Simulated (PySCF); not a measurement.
Ground-state electric properties of a mixed set of molecules.

All values: CAM-B3LYP/def2-SVPD (PySCF) at PBE0-D3(BJ)/def2-SVP geometries, gas phase, one conformer each. Core orbitals are frozen in the response; Δα² is half the sum of the squared differences of the principal polarisabilities. The calculation is non-relativistic, for gallium and germanium too.

Task: Rank by polarisability anisotropy Δα, highest first.
A. `[CH3:1][C:2]([CH3:3])([CH3:4])[O:5][GaH2:6]` with C2–O5–Ga6–H 180° and 0°
B. chlorodimethylsilane (`C[SiH](C)Cl`)
C. GeClH3 (`[H][Ge]([H])([H])[Cl]`)
D. `[CH2:1]=[CH:2][CH2:3][O+:4]([CH3:5])[GaH3-:6]` with C1–C2–C3–O4 126°, C2–C3–O4–C5 -66°

Result: D (3.77 Å³), A (2.76 Å³), C (1.72 Å³), B (1.50 Å³).

Task: Rank by mean static polarisability, highest first.
A. `[GaH3-][O+]1CCCC1`
B. `C=CC[O+](C)[GaH3-]`
C. `C[SiH](C)Cl`
D. `[GeH3][Cl]`
E. `CC(C)S(=O)(=O)O`

Result: B (13.14 Å³), A (12.39 Å³), E (10.02 Å³), C (9.67 Å³), D (6.85 Å³).

Task: Rank by HOMO–LUMO gap, highest first.
A. `C=CC[O+](C)[GaH3-]`
B. `[GaH3-][O+]1CCCC1`
C. `[SiH](C)(C)Cl`
D. `CC(C)(C)[O][GaH2]`
E. `[H][Ge]([H])([H])[Cl]`

Result: C (11.05 eV), E (10.41 eV), B (9.60 eV), A (9.32 eV), D (8.90 eV).

All values together:

```csv
SMILES,formula,μ (D),HOMO (eV),LUMO (eV),α (Å³),Δα (Å³),electrons,α per electron (Å³),ΔSCF removal energy (eV)
[GaH3-][O+]1CCCC1,C4H11GaO,5.18,-8.78,0.82,12.39,1.75,74,0.167,9.74
CC(C)(C)[O][GaH2],C4H11GaO,1.13,-9.19,-0.29,12.30,2.76,74,0.166,9.83
CC(C)S(=O)(=O)O,C3H8O3S,4.01,-10.47,0.55,10.02,1.42,66,0.152,11.33
[H][Ge]([H])([H])[Cl],ClGeH3,2.12,-10.19,0.21,6.85,1.72,52,0.132,–
C[SiH](C)Cl,C2H7ClSi,2.28,-9.93,1.12,9.67,1.50,50,0.193,10.84
C=CC[O+](C)[GaH3-],C4H11GaO,4.45,-8.88,0.44,13.14,3.77,74,0.178,9.81
```

Conformers: `[GaH3-:1][O+:2]1[CH2:3][CH2:4][CH2:5][CH2:6]1` with Ga1–O2–C3–C4 -159°, O2–C3–C4–C5 33°, C3–C4–C5–C6 -39°, C4–C5–C6–O2 30°; `[CH3:1][C:2]([CH3:3])([CH3:4])[O:5][GaH2:6]` with C2–O5–Ga6–H 180° and 0°; `[CH3:1][CH:2]([CH3:3])[S:4](=[O:5])(=[O:6])[OH:7]` with C1–C2–S4–O5 -173°, C2–S4–O7–H -115°; `[CH2:1]=[CH:2][CH2:3][O+:4]([CH3:5])[GaH3-:6]` with C1–C2–C3–O4 126°, C2–C3–O4–C5 -66°.

A dash marks a removal energy that wasn't run or isn't settled.

Task: By how much does the ΔSCF value exceed −ε(HOMO) over the species that have both?

Result: By 0.65 to 0.96 eV, 0.86 eV on average, over 5 species.

Time and hardware: 6 timed runs behind this (TDDFT CAM-B3LYP/def2-SVPD; inputs of 5 to 17 atoms) needed 6.5 s to 6.5 min of wall time each (median 4.6 min), on one thread of Intel Xeon 6975P-C or Intel Xeon Platinum 8375C (where recorded). Some hosts were shared with other jobs, which can slow a run.
